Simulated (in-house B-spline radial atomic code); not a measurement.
Ionisation energies with and without relativity, with size and susceptibility from the Dirac run. Dirac energy differences include first-order Breit, QED and recoil terms. NIST's values go from ground level to ground level; the uncertainty of those that are theory runs from under 0.1 % in few-electron ions to several per cent in heavy many-electron ones. Computed with a radial B-spline atomic code at the basis-set limit: non-relativistic Hartree-Fock and Dirac-Hartree-Fock, averages of the configuration (point nuclei without relativity, finite nuclei with it).

For ions that NIST doesn't list, the configuration is carried over from the isoelectronic series.

| ion | configuration | configuration after | ionisation non-relativistic (eV) | ionisation Dirac Breit and QED (eV) | tabulated value (eV) | radius at density 0.001 (bohr) | diamagnetic susceptibility (10⁻⁶ cm³/mol) |
| --- | --- | --- | --- | --- | --- | --- | --- |
| N5+ | 1s2 | 1s1 | 550.7 | 550.8 | 552.0674 | 0.9269 | -0.10896 |
| Ar5+ | [Ne] 3s2 3p1 | [Ne] 3s2 | ? | ? | ? | ? | ? |
| Kr5+ | [Ar] 3d10 4s2 4p1 | [Ar] 3d10 4s2 | 76.6 | 76.8 | 78.49 | 2.865 | -10.939 |
| Es5+ | [Rn] 5f8 | [Rn] 5f7 | ? | ? | ? | ? | ? |
| Ds5+ | [Rn] 5f14 6d5 | [Rn] 5f14 6d4 | 69.2 | 66.4 | 65 | 3.228 | -35.499 |
| Rg5+ | [Rn] 5f14 6d5 7s1 | [Rn] 5f14 6d5 | 51.3 | 63.0 | - | 3.366 | -37.239 |

Q: Fill in the row of Ar5+.

A: ionisation non-relativistic (eV): 90.1; ionisation Dirac Breit and QED (eV): 90.1; tabulated value (eV): 91.29; radius at density 0.001 (bohr): 2.601; diamagnetic susceptibility (10⁻⁶ cm³/mol): -5.3744.

Q: Fill in the row of Es5+.

A: ionisation non-relativistic (eV): 85.5; ionisation Dirac Breit and QED (eV): 74.2; tabulated value (eV): 71; radius at density 0.001 (bohr): 3.073; diamagnetic susceptibility (10⁻⁶ cm³/mol): -33.087.

Run times: 24 timed runs behind this needed 0.01 to 1.9 s of wall time each (median 0.17 s), on one thread (processor not recorded).
